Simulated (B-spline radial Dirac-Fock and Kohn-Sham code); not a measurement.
Z = 102 (nobelium), transition energy 138 keV. Level of theory: a Dirac-Hartree-Slater potential of the neutral atom with a Latter tail (no hole, which puts coefficients of high multipoles low close above an edge), finite nucleus with surface currents; a radial atomic solver. The K shell is not open to conversion at this energy. Subshells that would emit electrons below 1 keV are left out.

Question: A pure transition shows α(L) = 36.2, L1/L2 = 7.58 and L1/L3 = 4.80. What is its multipolarity?
A. E2
B. M2
C. E1
D. M3
E. E4
F. M1
G. E3
H. M4

Answer: B. For comparison, α(L), L1/L2, L1/L3 are E1 0.0555, 1.47, 2.19; E2 5.34, 0.0850, 0.177; E3 90.5, 0.0689, 0.183; E4 905, 0.0609, 0.174; M1 3.91, 6.56, 291; M3 385, 6.18, 0.742; M4 3980, 5.10, 0.285.

Values without a named source are computed, but for edge energies of neutral atoms, which are taken from tables.
